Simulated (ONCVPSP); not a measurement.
# Pseudopotential generation for Ho: ONCV, PBEsol, scalar-relativistic.

```json
{"Element": "Ho", "Generator": "ONCVPSP 4.0.1", "Type": "optimised norm-conserving Vanderbilt (ONCV)", "Functional": "PBEsol", "Relativity": "scalar-relativistic", "Frozen core": "[Kr] 4d10", "Valence charge": "21", "Reference configuration": "4f11 5s2 5p6 6s2", "Partial waves": "5s+6s: rc 1.85 bohr, ncon 5, nbas 8, qcut 7.5 1/bohr, 2 projectors; 5p: rc 2.00 bohr, ncon 4, nbas 7, qcut 6.4 1/bohr, 2 projectors, debl 4 Ha; d scattering state at 0.22 Ha: rc 2.00 bohr, ncon 4, nbas 8, qcut 4.5 1/bohr, 3 projectors, debl 3.7 Ha; 4f: rc 1.25 bohr, ncon 4, nbas 9, qcut 11.6 1/bohr, 1 projector", "Local potential": "polynomial inside 0.85 bohr (lpopt 1, dvloc0 0 Ha)", "Core correction": "none"}
```

All-electron outer shells of the reference configuration (PBEsol, scalar-relativistic, ld1.x):

```csv
shell,level (eV),outermost node (bohr),outermost maximum (bohr)
5s,-50.42,0.61,1.13
5p,-25.90,0.66,1.29
6s,-3.81,1.54,3.43
4f,-3.19,–,0.53
```

Problem. Does the generator finish with these settings?

Solution. No. ONCVPSP 4.0.1 stopped with "ERROR pspot: first pseudo wave function has node, program will stop": the optimised pseudo-wave of the first projector has a node, so the radial equation cannot be inverted for a potential. It happened in the s channel.

The ONCVPSP run behind this lasted 0.27 s of wall time on one thread (processor not recorded).
